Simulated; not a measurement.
Exchange energies: the exact (Fock) value of the Kohn-Sham orbitals and density-functional approximations, in hartree. Species: Ni5+ [Ar] 3d5; Sg6+ [Rn] 5f14; Ac3+ [Rn]; Xe [Xe]. Calculated with a radial shooting solver on a logarithmic mesh with Libxc functionals: non-relativistic Kohn-Sham, PBE, spin-polarised, spherical densities, point nucleus. Every spin shell is full or empty, so the densities are truly spherical. Functionals are evaluated on that one density, not self-consistently.

functional      Ni5+      Sg6+      Ac3+        Xe
exact       -59.5636  -542.575  -407.933  -179.029
LDA          -55.713   -524.40   -392.93   -170.57
PBEsol       -57.821   -533.88   -400.71   -175.04
revPBE       -59.416   -541.17   -406.69   -178.47
RPBE         -59.471   -541.31   -406.81   -178.55
PW86         -59.638   -539.99   -406.01   -178.59
revTPSS      -59.125   -537.81   -404.11   -177.34
r2SCAN       -59.542   -541.28   -406.96   -178.80
MS2          -59.388   -538.87   -405.04   -177.92

Timing: 4 timed runs behind this took 0.13 to 0.3 s of wall time each, on one thread (processor not recorded).
